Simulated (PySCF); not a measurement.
Species: `COc1nnncc1F`. The columns A, B, C and D hold Mulliken, IAO, Hirshfeld and ESP-fitted charges (e) of one PBE0/pcSseg-1 density (PySCF), in a shuffled order. Coordinates in Å (GFN2-xTB); the density's dipole moment is (-1.91, 2.17, 0.98) D.

| atom | x | y | z | A | B | C | D |
| --- | --- | --- | --- | --- | --- | --- | --- |
| C1 | -2.309 | -0.272 | 0.363 | -0.160 | -0.029 | -0.212 | -0.021 |
| O2 | -1.215 | 0.633 | 0.407 | -0.485 | -0.091 | -0.298 | -0.455 |
| C3 | -0.038 | 0.155 | 0.048 | +1.226 | +0.129 | +0.296 | +0.459 |
| N4 | 0.094 | -1.113 | -0.337 | -0.515 | -0.112 | -0.227 | -0.344 |
| N5 | 1.241 | -1.591 | -0.691 | +0.008 | -0.045 | -0.014 | -0.025 |
| N6 | 2.312 | -0.895 | -0.698 | -0.508 | -0.112 | -0.172 | -0.258 |
| C7 | 2.290 | 0.388 | -0.329 | +0.656 | +0.006 | -0.057 | +0.138 |
| C8 | 1.110 | 0.978 | 0.063 | -0.522 | +0.081 | +0.247 | +0.215 |
| F9 | 1.044 | 2.260 | 0.441 | -0.068 | -0.063 | -0.239 | -0.243 |
| H10 | -2.131 | -1.118 | 1.030 | +0.092 | +0.051 | +0.159 | +0.126 |
| H11 | -3.175 | 0.299 | 0.689 | +0.173 | +0.061 | +0.168 | +0.139 |
| H12 | -2.453 | -0.648 | -0.651 | +0.093 | +0.051 | +0.159 | +0.126 |
| H13 | 3.227 | 0.924 | -0.354 | +0.010 | +0.075 | +0.189 | +0.143 |

Which column most likely holds the ESP-fitted charges?

A. Σ q r misses the density's dipole by 0.12 D (A), 1.34 D (B), 1.75 D (D), 2.43 D (C). Charges fitted to the outside potential are the only set here that is tied to the molecule's multipoles.

And the Hirshfeld charges?

B. The mean sizes are 0.070 e (B), 0.188 e (C), 0.207 e (D), 0.347 e (A), and Hirshfeld charges are commonly the smallest of these schemes.

As computed, A = ESP-fitted, B = Hirshfeld, C = IAO, D = Mulliken. Hydrogens on carbon: ESP-fitted +0.01 to +0.17, Hirshfeld +0.05 to +0.07, IAO +0.16 to +0.19, Mulliken +0.13 to +0.14 e.

The IAO scheme counts the electrons in orthogonalised intrinsic atomic orbitals, a minimal basis polarised so that it spans the occupied orbitals exactly. The Mulliken scheme gives each basis function's population to the atom it is centred on and halves the overlap population of two atoms between them.

Geometry: GFN2-xTB, one conformer, isolated molecule.

These values come from a run that also computed NMR shieldings. The run took 21 s of wall time on one thread, Arm Neoverse V1 (aarch64), on a shared host, and the process peaked at 0.76 GiB of memory.

The values belong to the conformer `[CH3:1][O:2][c:3]1[n:4][n:5][n:6][cH:7][c:8]1[F:9]`: C1–O2–C3–N4 0°.
